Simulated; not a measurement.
Reaction: H4SiO (hydroxysilane, SMILES [SiH3]O) → H3SiO (SMILES [SiH3][O], doublet) + H (doublet) (the H-O bond breaks)
Each species at its own B3LYP-D3(BJ)/def2-TZVP minimum.

Property: bond dissociation energy (0 K, harmonic B3LYP-D3(BJ) zero-point energies), in kcal/mol. Open shells are spin-unrestricted; no spin-orbit coupling. CBS(X,Y): correlation extrapolated as X^-3, Hartree-Fock from the larger set. A bracket is a step between two methods taken in the basis named. The functionals are non-relativistic, so their misses hold any scalar relativity. Double hybrids freeze cores in their MP2 part. 'core' is core correlation in cc-pwCVTZ (1s frozen past Ne), 'X2C' scalar relativity in cc-pVTZ-DK, both at CCSD(T). For partners of very few electrons the exact lower level stands in for a higher one.

CCSD(T)/CBS(cc-pV(T+d)Z,cc-pV(Q+d)Z) + [CCSDT(Q) - CCSD(T)]/cc-pV(T+d)Z + core + X2C gives 118.4 kcal/mol.

Q: What does PBE/def2-TZVPD give here, and how do the other levels compare?

A: PBE gives 110.7 kcal/mol, 7.7 kcal/mol below it. Differences of the others: r2SCAN/def2-TZVPD -7.6; B3LYP/def2-TZVPD -6.3; PBE0/def2-TZVPD -6.8; B2PLYP/def2-TZVPD -4.1; CCSD(T)/CBS(cc-pV(T+d)Z,cc-pV(Q+d)Z) + core + X2C 0.3 kcal/mol. Nearer than PBE: r2SCAN/def2-TZVPD, B3LYP/def2-TZVPD, PBE0/def2-TZVPD, B2PLYP/def2-TZVPD, CCSD(T)/CBS(cc-pV(T+d)Z,cc-pV(Q+d)Z) + core + X2C.
